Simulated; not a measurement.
The thorium ion Th41+, 49 electrons, occupied as [Kr] 4d10 4f3 (the NIST ground configuration).

Calculated with a radial shooting solver on a logarithmic mesh with Libxc functionals: Dirac Kohn-Sham, LB94 model potential, spin-unpolarised, spherical densities, finite nucleus; open shells fill j = l - 1/2 first; Fermi nuclear charge, rms radius 5.7848 fm.

Energy parts (hartree):
kinetic: 31110.1833
electron-nucleus: -62469.3197
Hartree: 6232.7686
(The LB94 potential has no energy functional, so no total or exchange-correlation energy is given.)

Orbitals (lengths in bohr, moments of r in powers of bohr; r(max) is where P^2 peaks):
[
 {"orbital": "1s1/2", "occ.": "2", "eigenvalue (hartree)": "-4105.820", "r(max)": "0.008446", "small-component weight": "1.21e-01"},
 {"orbital": "2s1/2", "occ.": "2", "eigenvalue (hartree)": "-812.8576", "r(max)": "0.05015", "small-component weight": "2.84e-02"},
 {"orbital": "2p1/2", "occ.": "2", "eigenvalue (hartree)": "-786.8016", "r(max)": "0.03593", "small-component weight": "2.86e-02"},
 {"orbital": "2p3/2", "occ.": "4", "eigenvalue (hartree)": "-659.7214", "r(max)": "0.04464", "small-component weight": "2.44e-02"},
 {"orbital": "3s1/2", "occ.": "2", "eigenvalue (hartree)": "-250.7387", "r(max)": "0.1412", "small-component weight": "9.81e-03"},
 {"orbital": "3p1/2", "occ.": "2", "eigenvalue (hartree)": "-238.7283", "r(max)": "0.1308", "small-component weight": "9.78e-03"},
 {"orbital": "3p3/2", "occ.": "4", "eigenvalue (hartree)": "-209.3309", "r(max)": "0.1479", "small-component weight": "8.58e-03"},
 {"orbital": "3d3/2", "occ.": "4", "eigenvalue (hartree)": "-189.8793", "r(max)": "0.1140", "small-component weight": "8.44e-03"},
 {"orbital": "3d5/2", "occ.": "6", "eigenvalue (hartree)": "-183.8325", "r(max)": "0.1186", "small-component weight": "8.13e-03"},
 {"orbital": "4s1/2", "occ.": "2", "eigenvalue (hartree)": "-104.3440", "r(max)": "0.3071", "small-component weight": "3.91e-03"},
 {"orbital": "4p1/2", "occ.": "2", "eigenvalue (hartree)": "-98.96370", "r(max)": "0.3020", "small-component weight": "3.85e-03"},
 {"orbital": "4p3/2", "occ.": "4", "eigenvalue (hartree)": "-90.31055", "r(max)": "0.3322", "small-component weight": "3.41e-03"},
 {"orbital": "4d3/2", "occ.": "4", "eigenvalue (hartree)": "-81.67570", "r(max)": "0.3166", "small-component weight": "3.26e-03"},
 {"orbital": "4d5/2", "occ.": "6", "eigenvalue (hartree)": "-79.95098", "r(max)": "0.3250", "small-component weight": "3.15e-03"},
 {"orbital": "4f5/2", "occ.": "3", "eigenvalue (hartree)": "-69.34431", "r(max)": "0.2653", "small-component weight": "2.89e-03"},
 {"orbital": "4f7/2", "occ.": "0", "eigenvalue (hartree)": "-68.83450", "r(max)": "0.2687", "small-component weight": "2.85e-03"}
]

The highest occupied level is 4f5/2 at -1887.0 eV. The electron density at the nucleus is 5.215e+06 e/bohr^3.

The run behind this needed 0.12 s of wall time on one thread (processor not recorded).
